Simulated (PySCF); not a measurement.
## Ce(HCOO)3: from a saddle point downhill

PySCF 2.14.0, RKS PBE0, Ce lcecp-1-SVP with ECP47, O def2-SVP, C def2-SVP, H def2-SVP; non-relativistic Hamiltonian with scalar-relativistic core potentials where named; density fitting; no spin-orbit coupling. Relaxed within the symmetry of its start, the geometry (D3h) is

```xyz
13

Ce    0.0000    0.0000    0.0000
O     2.1880    0.0000    1.1008
O     2.1880    0.0000   -1.1008
C     2.8009    0.0000    0.0000
H     3.9119    0.0000    0.0000
O    -1.0940    1.8949    1.1008
O    -1.0940    1.8949   -1.1008
C    -1.4005    2.4257    0.0000
H    -1.9559    3.3878    0.0000
O    -1.0940   -1.8949    1.1008
O    -1.0940   -1.8949   -1.1008
C    -1.4005   -2.4257    0.0000
H    -1.9559   -3.3878    0.0000
```

and its lowest harmonic modes are -47, -7, -7, 40, 68, 68 cm⁻¹ (negative: unstable). It was moved along the lowest mode and relaxed again, within the group D3 that the move left.

(1) Where does it end, and how much lower?

(2) How do the contacts change?

(3) Is the end a minimum?

An lcecp potential fixes the number of 4f electrons, so in runs with it no electron can move into or out of that shell.

State: singlet in the valence, with the 4f electrons in the core potential.

Answers

(1) In D3, 0.001 eV lower, after 9 steps:
```xyz
13

Ce    0.0000    0.0000    0.0000
O     2.1881    0.1274    1.0932
O     2.1881   -0.1275   -1.0932
C     2.8011    0.0000    0.0000
H     3.9121    0.0000    0.0000
O    -1.2045    1.8313    1.0932
O    -0.9837    1.9587   -1.0932
C    -1.4006    2.4259    0.0000
H    -1.9561    3.3880    0.0000
O    -0.9837   -1.9587    1.0932
O    -1.2045   -1.8313   -1.0932
C    -1.4006   -2.4259    0.0000
H    -1.9561   -3.3880    0.0000
```

(2) 
| contact | saddle (Å) | end (Å) |
| --- | --- | --- |
| Ce1–O2 (HCOO) | 2.449 | 2.449 |
| Ce1–O6 (HCOO) | 2.449 | 2.449 |
| Ce1–O10 (HCOO) | 2.449 | 2.449 |
| Ce1–O11 (HCOO) | 2.449 | 2.449 |


(3) Yes; lowest modes 46, 49, 60, 60, 64, 64 cm⁻¹.

Timing: 4 timed runs behind this (inputs of 13 atoms) needed 52 s to 2.5 min of wall time each, on 4 threads of Arm Neoverse V1. The hosts were shared with other jobs, which can slow a run.
